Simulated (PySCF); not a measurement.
Br2GaHO. Atoms are numbered in the order given.

```xyz
5

Ga     0.5588     0.0066     0.0000
Br    -0.5639    -1.9701     0.0000
Br    -0.5406     1.9792     0.0000
O      2.3258     0.0392     0.0000
H      2.7294    -0.8364     0.0000
```

Geometry optimised at PBE0-D3(BJ)/def2-SVP. The structure was generated by enumeration; whether it is a known compound was not checked. One conformer was computed; it need not be the lowest.

Level of theory: PBE/def2-TZVP (PySCF).

Atomic charges (e):

```csv
atom,Löwdin,meta-Löwdin,IAO
Ga1,-0.48,0.71,0.73
Br2,0.21,-0.21,-0.21
Br3,0.24,-0.19,-0.18
O4,-0.15,-0.65,-0.71
H5,0.18,0.35,0.37
```
